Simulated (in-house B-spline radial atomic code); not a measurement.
Orbital energies and mean radii along the 21-electron series, configuration 1s2 2s2 2p6 3s2 3p6 3d3/2(3). The effective charge is n√(-2ε), a non-relativistic measure. Computed with an all-electron radial atomic-structure program (B-spline basis): Dirac-Hartree-Fock, jj configuration that fills j = l - 1/2 first, finite nuclei.

| ion | Z | energy of 2s1/2 (Eh) | mean radius of 2s1/2 (bohr) | energy of 3p1/2 (Eh) | mean radius of 3p1/2 (bohr) | energy of 3s1/2 (Eh) | mean radius of 3s1/2 (bohr) | energy of 3p3/2 (Eh) | mean radius of 3p3/2 (bohr) | effective charge of 2s1/2 |
| --- | --- | --- | --- | --- | --- | --- | --- | --- | --- | --- |
| Ac68+ | 89 | -924.86 | 0.059035 | -344.46 | 0.13804 | -354.82 | 0.14746 | -312.22 | 0.15314 | 86.017 |
| Th69+ | 90 | -952.46 | 0.058061 | -355.03 | 0.13578 | -365.58 | 0.14512 | -320.95 | 0.15107 | 87.291 |
| Pa70+ | 91 | -980.72 | 0.057101 | -365.81 | 0.13355 | -376.57 | 0.14282 | -329.81 | 0.14905 | 88.576 |
| U71+ | 92 | -1009.55 | 0.056162 | -376.82 | 0.13138 | -387.77 | 0.14058 | -338.79 | 0.14708 | 89.869 |
| Np72+ | 93 | -1039.11 | 0.055234 | -388.07 | 0.12924 | -399.23 | 0.13837 | -347.91 | 0.14515 | 91.175 |
| Pu73+ | 94 | -1069.25 | 0.054327 | -399.55 | 0.12715 | -410.9 | 0.13621 | -357.16 | 0.14327 | 92.488 |
| Am74+ | 95 | ? | ? | ? | ? | ? | ? | ? | ? | ? |
| Cm75+ | 96 | ? | ? | ? | ? | ? | ? | ? | ? | ? |
| Bk76+ | 97 | -1164.07 | 0.051684 | -435.46 | 0.12109 | -447.46 | 0.12996 | -385.68 | 0.13788 | 96.502 |
| Cf77+ | 98 | -1197.13 | 0.050832 | -447.95 | 0.11915 | -460.15 | 0.12795 | -395.45 | 0.13617 | 97.862 |
| Es78+ | 99 | ? | ? | ? | ? | ? | ? | ? | ? | ? |
| Fm79+ | 100 | -1265.59 | 0.049165 | -473.74 | 0.11535 | -486.35 | 0.12403 | -415.39 | 0.13284 | 100.62 |
| Md80+ | 101 | -1301.04 | 0.04835 | -487.05 | 0.1135 | -499.87 | 0.12212 | -425.57 | 0.13123 | 102.02 |
| No81+ | 102 | -1337.35 | 0.047545 | -500.66 | 0.11167 | -513.69 | 0.12024 | -435.87 | 0.12965 | 103.44 |

**Question.** Fill in the row of Am74+.

**Answer.** energy of 2s1/2 (Eh): -1100.13; mean radius of 2s1/2 (bohr): 0.053433; energy of 3p1/2 (Eh): -411.27; mean radius of 3p1/2 (bohr): 0.12509; energy of 3s1/2 (Eh): -422.83; mean radius of 3s1/2 (bohr): 0.13409; energy of 3p3/2 (Eh): -366.53; mean radius of 3p3/2 (bohr): 0.14144; effective charge of 2s1/2: 93.814.

**Question.** Fill in the row of Cm75+.

**Answer.** energy of 2s1/2 (Eh): -1131.75; mean radius of 2s1/2 (bohr): 0.052551; energy of 3p1/2 (Eh): -423.24; mean radius of 3p1/2 (bohr): 0.12307; energy of 3s1/2 (Eh): -435.02; mean radius of 3s1/2 (bohr): 0.132; energy of 3p3/2 (Eh): -376.04; mean radius of 3p3/2 (bohr): 0.13964; effective charge of 2s1/2: 95.153.

**Question.** Fill in the row of Es78+.

**Answer.** energy of 2s1/2 (Eh): -1230.97; mean radius of 2s1/2 (bohr): 0.049992; energy of 3p1/2 (Eh): -460.71; mean radius of 3p1/2 (bohr): 0.11723; energy of 3s1/2 (Eh): -473.12; mean radius of 3s1/2 (bohr): 0.12597; energy of 3p3/2 (Eh): -405.36; mean radius of 3p3/2 (bohr): 0.13448; effective charge of 2s1/2: 99.236.

**Question.** How does the screening of 2s1/2 change?

**Answer.** Z less the effective charge goes from 2.98 at Z = 89 to -1.44 at Z = 102; as the effective charge is taken from the energy by the non-relativistic formula, relativistic binding enters this too.

Cost: 14 timed runs behind this took 0.2 to 0.6 s of wall time each (median 0.29 s), on one thread (processor not recorded).
